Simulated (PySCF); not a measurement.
Method used: core-valence-separated Tamm–Dancoff BHandHLYP/aug-pcX-1 (pcseg-1 on H) in PySCF, non-relativistic, gas phase, PBE0-D3(BJ)/def2-SVP geometry. BHandHLYP without relativity tends to put these K edges a few eV too low, so spacings mean more than positions.

Main lines of an unknown, eV (oscillator strength): C K: 285.5 (0.039), 286.1 (0.081), 286.2 (0.086), 286.3 (0.094), 287.0 (0.088); N K: 399.2 (0.026), 399.8 (0.042), 402.0 (0.009), 402.5 (0.005). Listed: the first five lines at most of each edge with a tenth or more of its strongest line's intensity; roots within 0.03 eV on the same or equivalent atoms are summed. Only the lowest roots were sought, and the top ones are left out.

Task: Which candidate gives them?
A. `CC(C)=CC(N)=O`
B. `CC(=O)N=C(C)C`
C. `CC(C)(C)N=C=O`
D. `CC(=O)NC1CC1`

Result: C. 

- `CC(C)(C)N=C=O`: C K: 285.5 (0.039), 286.1 (0.081), 286.2 (0.086), 286.3 (0.094), 287.0 (0.088); N K: 399.2 (0.026), 399.8 (0.042), 402.0 (0.009), 402.5 (0.005). First C line listed at 285.5 eV, hole on the methyl carbon; first N line listed at 399.2 eV, hole on the isocyanate nitrogen.
- `CC(=O)NC1CC1`: C K: 284.9 (0.084), 285.4 (0.010), 285.7 (0.014), 285.7 (0.023), 286.0 (0.044); N K: 400.2 (0.024), 400.3 (0.024), 402.2 (0.006), 402.8 (0.008). First C line listed at 284.9 eV, hole on the amide carbonyl carbon (1s→π*); first N line listed at 400.2 eV, hole on the amide nitrogen.
- `CC(=O)N=C(C)C`: C K: 283.3 (0.075), 284.3 (0.083), 285.6 (0.010), 285.6 (0.010), 285.7 (0.010); N K: 396.4 (0.052), 399.5 (0.012). First C line listed at 283.3 eV, hole on the imine carbon (1s→π*); first N line listed at 396.4 eV, hole on the imine nitrogen.
- `CC(C)=CC(N)=O`: C K: 282.5 (0.070), 282.8 (0.038), 284.8 (0.077), 285.5 (0.018), 285.5 (0.009); N K: 399.5 (0.019), 399.9 (0.012), 400.9 (0.033), 402.2 (0.004), 402.9 (0.005). First C line listed at 282.5 eV, hole on the fully substituted alkene carbon (1s→π*); first N line listed at 399.5 eV, hole on the amide nitrogen.

One conformer each; other structures than these candidates weren't tested.

Shape of the structure used: `[CH3:1][C:2]([CH3:3])([CH3:4])[N:5]=[C:6]=[O:7]`: C1–C2–N5–C6 -59°.

Timing: 4 timed runs behind this (inputs of 16 atoms) needed 28 to 35 s of wall time each, on one thread of various Arm Neoverse and Intel Xeon processors (where recorded). Some hosts were shared, so the times are rough.
